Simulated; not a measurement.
Results of a calculation; reference values are marked as such.
Os I, 76 electrons, occupied as [Xe] 4f14 5d6 6s2. Level of theory: scalar-relativistic Kohn-Sham, exchange-only B88, spin-unpolarised, spherical densities, point nucleus (a radial shooting solver on a logarithmic mesh with Libxc functionals).

X-ray form factor f0, the Fourier transform of the density (f0(0) = 76):

sin(theta)/lambda (1/angstrom),f0 (electrons)
0.05,74.807
0.1,71.803
0.15,68.031
0.2,64.163
0.25,60.446
0.3,56.934
0.4,50.555
0.5,45.032
0.6,40.288
0.8,32.603
1,26.708
1.25,21.412
1.5,17.992
2,14.174

Time and hardware: the run behind this took 0.24 s (wall time) on one thread (processor not recorded).
